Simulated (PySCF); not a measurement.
Species: C4H7BCl2Ge.
Geometry (PBE0-D3(BJ)/def2-SVP, Å), atoms numbered from 1 in this order:
```xyz
15
C4H7BCl2Ge angstrom
Cl     3.271   -0.207    0.469
B      2.202    1.151    0.806
Cl     2.950    2.659    1.312
C      0.666    1.052    0.671
C      0.084   -0.110    0.283
C     -1.401   -0.235    0.143
Ge    -2.047    1.564    0.635
C     -0.227    2.240    0.967
H      0.713   -0.981    0.066
H     -1.677   -0.527   -0.884
H     -1.794   -1.031    0.798
H     -2.948    1.562    1.883
H     -2.776    2.277   -0.518
H     -0.096    2.590    2.003
H      0.023    3.099    0.324
```

Level: PBE0/pcSseg-1 and wB97X-D/def2-SVPD in PySCF, non-relativistic, on one gas-phase PBE0-D3(BJ)/def2-SVP geometry that isn't relaxed in the solvent. The solvent is an IEF-PCM continuum (van der Waals radii × 1.2). Only the electrostatic response of the medium enters. Spin–orbit coupling is left out although an atom past zinc is present.

Gas phase at PBE0/pcSseg-1: HOMO -7.73 eV, LUMO -1.98 eV, dipole 2.54 D.

Task: What does the continuum do to the energy, the frontier levels and the dipole at PBE0/pcSseg-1 in benzene and methanol?

Result: 
```tsv
solvent	ε	E(solvent) − E(gas) (kJ/mol)	polarisation term (kJ/mol)	distortion of the solute (kJ/mol)	HOMO (eV)	LUMO (eV)	dipole (D)
benzene	2.271	-4.11	-4.41	0.30	-7.63	-1.93	2.89
methanol	32.61	-8.74	-10.10	1.36	-7.54	-1.90	3.27
```

The first energy column is the sum of the next two and covers electrostatics alone. From benzene to methanol the lowering changes by a factor 2.13, Onsager's factor (ε − 1)/(2ε + 1) by 2.08 and ε itself by 14.4.

Task: Which radius a makes the point-dipole formula ΔE = −[(ε − 1)/(2ε + 1)]·μ²/a³ give the value in methanol, with the gas-phase dipole?

Result: μ = 1.001 au and |ΔE| = 0.00333 Eh give a = 2.77 Å; the farthest nucleus lies 3.68 Å from the centroid of the nuclei, so such a sphere wouldn't even hold the nuclei. The formula assumes a rigid point dipole at the centre of a sphere.

Task: Give the dipole vector in the frame of the coordinates (D, pointing from negative to positive charge), gas and methanol.

Result: Gas (-2.44, -0.62, -0.35), solvent (-3.10, -0.94, -0.49). Its length changes by +29 % and its direction by 3°.

Task: Which IAO charges (PBE0/pcSseg-1) respond most in benzene (means over atoms taken as equivalent)?

Result: 
```
  atoms                      environment  gas (e)  solvent (e)  change
Cl1/Cl3             chlorine bonded to B   -0.067       -0.073  -0.006
H10/H11               methylene hydrogen   +0.163       +0.167  +0.004
     C5                 alkene CH carbon   -0.066       -0.062  +0.004
     C4  fully substituted alkene carbon   -0.153       -0.155  -0.002
    Ge7  germanium bonded to 2 C and 2 H   +0.622       +0.624  +0.002
     H9                 vinylic hydrogen   +0.155       +0.157  +0.002
```

Task: How do the nuclear quadrupole coupling constants eQVzz/h respond in benzene?

Result: 
```json
{"nucleus": "35Cl at Cl1", "Q (barn)": "-0.0817", "gas (MHz)": "-42.70", "solvent (MHz)": "-42.51", "η gas": "0.51", "η solvent": "0.50"}
{"nucleus": "11B at B2", "Q (barn)": "0.04059", "gas (MHz)": "3.15", "solvent (MHz)": "3.13", "η gas": "0.82", "η solvent": "0.84"}
{"nucleus": "35Cl at Cl3", "Q (barn)": "-0.0817", "gas (MHz)": "-41.28", "solvent (MHz)": "-41.11", "η gas": "0.65", "η solvent": "0.63"}
{"nucleus": "73Ge at Ge7", "Q (barn)": "-0.196", "gas (MHz)": "-18.92", "solvent (MHz)": "-18.47", "η gas": "0.69", "η solvent": "0.72"}
```

Gas phase at wB97X-D/def2-SVPD: HOMO -9.49 eV, LUMO -0.24 eV, dipole 2.40 D.

Task: What does the continuum do to the energy, the frontier levels and the dipole at wB97X-D/def2-SVPD in benzene?

Result: 
```json
{"solvent": "benzene", "ε": "2.271", "E(solvent) − E(gas) (kJ/mol)": "-4.12", "polarisation term (kJ/mol)": "-4.44", "distortion of the solute (kJ/mol)": "0.32", "HOMO (eV)": "-9.38", "LUMO (eV)": "-0.20", "dipole (D)": "2.76"}
```

Task: How does the static polarisability (wB97X-D/def2-SVPD, frozen core, with the continuum's full static response) change?

Result: 
```csv
medium,isotropic (au),principal values (au),⟨r²⟩ of the electrons (bohr²)
gas,116.5,"83.6, 120.9, 145.0",2501.4
benzene,134.6,"96.2, 141.0, 166.5",2501.9
```

The isotropic value in benzene is 1.16 times the gas-phase one; no cavity-field correction is applied. ⟨r²⟩ is taken about the centre of nuclear charge.

wB97X-D is run here without its empirical dispersion term; that term would change no orbital, density or response property at a fixed geometry.

Wall-clock times with 15 atoms in the input: PBE0/pcSseg-1 NMR shielding (3 runs), 36 to 47 s each; TDDFT wB97X-D/def2-SVPD (2 runs), 58 s to 6.3 min each. They ran on one thread of Arm Neoverse V1. This isn't a like-for-like benchmark. The hosts were shared, so the times are rough.
